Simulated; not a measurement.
The same group exchange along the group F, Cl, Br, I.

Isolated molecules relaxed with PBE0-D4/def2-TZVP; ΔE leaves out vibrations. CCSD(T)/CBS is the MP2 limit (def2-TZVPP, def2-QZVPP) plus CCSD(T) − MP2 in def2-TZVPP, frozen cores. This one scheme is used for every species. DFT in def2-TZVPP. def2 core potentials past Kr. For Br, I outer-core shells are correlated without core-valence functions, which leaves a few kJ/mol of doubt a bond. Scalar relativity is left out up to krypton. One conformer a species, not always the lowest.

```csv
reaction,PBE0-D4 (eV),PBE-D4 (eV),CCSD(T)/CBS(def2) (eV)
`CC(=N)CF` + `BO` → `CC(=N)BO` + `CF`,-0.15,-0.16,-0.18
`CC(=N)CCl` + `BO` → `CC(=N)BO` + `CCl`,-0.26,-0.27,-0.26
`CC(=N)CBr` + `BO` → `CC(=N)BO` + `CBr`,-0.26,-0.26,-0.24
`CC(=N)CI` + `BO` → `CC(=N)BO` + `CI`,-0.25,-0.25,-0.24
```

Largest T1 diagnostic: 0.014, for `BO`.

Wall times of runs on species here: CCSD(T)/def2-TZVPP single point (10 runs), 1.5 s to 5.6 min each. They ran on 2 to 4 threads of Arm Neoverse V1 or Arm Neoverse V2 (where recorded). Some shared hosts; development build.
